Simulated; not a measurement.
The numbers below are computed, except where a source is named.
Task: Level of theory: scalar-relativistic Kohn-Sham, r2SCAN, spin-polarised, spherical densities, finite nucleus; open shells are filled with parallel spins first (spin-orbit coupling, left out, can overturn this in heavy ions); meta-GGA in the generalised Kohn-Sham scheme; Fermi nuclear charge, rms radius of each element as measured or else 0.836 A^(1/3) + 0.57 fm (a radial shooting solver on a logarithmic mesh with Libxc functionals). Each species is in its NIST ground configuration. Rank Hs, Rf, Db, Sg, Bh by radius at which the density is 0.001 e/bohr^3 (bohr), largest first.

Result: Rf 4.98, Db 4.89, Sg 4.78, Bh 4.69, Hs 4.61.

Run times: 10 timed runs behind this took 0.47 to 0.54 s of wall time each (median 0.52 s), on one thread (processor not recorded).
